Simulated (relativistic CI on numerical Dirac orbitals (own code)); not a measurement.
Sensitivity of the levels of Cm48+ to α and to the nuclear radius

These numbers are calculated, not measured: Dirac-Coulomb-Breit CI, orbitals from a KLI potential per configuration, derivatives by finite differences, unscaled Slater integrals, QED left out (own radial code, finite nucleus).

CI space (outside the closed core [Ar] 3d10): 4s²4p⁶4d¹⁰4f², 4s²4p⁶4d⁹4f³, 4s²4p⁵4d¹⁰4f³, 4s²4p⁶4d¹⁰4f5s, 4s²4p⁶4d¹⁰4f5p, 4s4p⁶4d¹⁰4f³, 4s²4p⁶4d¹⁰5s², 4s²4p⁶4d⁹4f²5s. Levels of other configurations are missing.

With x = (α/α₀)² − 1 an excitation energy changes as ω = ω₀ + qx; K = 2q/ω₀ is the relative enhancement. Terms are leading LS components, so labels can repeat. The field-shift factor is F = δν/δ⟨r²⟩ for the transition from the lowest level.

Lowest level 4s²4p⁶4d¹⁰4f² ³H4.

```
            Level  ω₀ (cm⁻¹)  q (cm⁻¹)       K  F (GHz/fm²)
4s²4p⁶4d¹⁰4f² ³F2      39767      5388   0.271         1.37
4s²4p⁶4d¹⁰4f² ³P0     147108     14360   0.195         4.95
4s²4p⁶4d¹⁰4f² ³H5     148419    144300    1.94         18.6
4s²4p⁶4d¹⁰4f² ¹G4     169097    144000     1.7           19
4s²4p⁶4d¹⁰4f² ³F3     171905    146000     1.7         19.2
4s²4p⁶4d¹⁰4f² ¹I6     217669    157200    1.44         21.7
4s²4p⁶4d¹⁰4f² ³P2     225619    144000    1.28         20.3
4s²4p⁶4d¹⁰4f² ³P1     255277    148000    1.16         21.2
4s²4p⁶4d¹⁰4f² ³F4     327629    290200    1.77           38
4s²4p⁶4d¹⁰4f² ³H6     327856    273000    1.67         36.3
4s²4p⁶4d¹⁰4f² ³P2     388875    288700    1.48         39.2
4s²4p⁶4d¹⁰4f² ¹S0     504874    280300    1.11         41.4
4s²4p⁶4d⁹4f³ ⁵H°4    2496403     25330  0.0203          127
```

At this charge energies of transitions that change n are usually good to better than 1 %, and those within a shell (Δn = 0) to a few per cent.
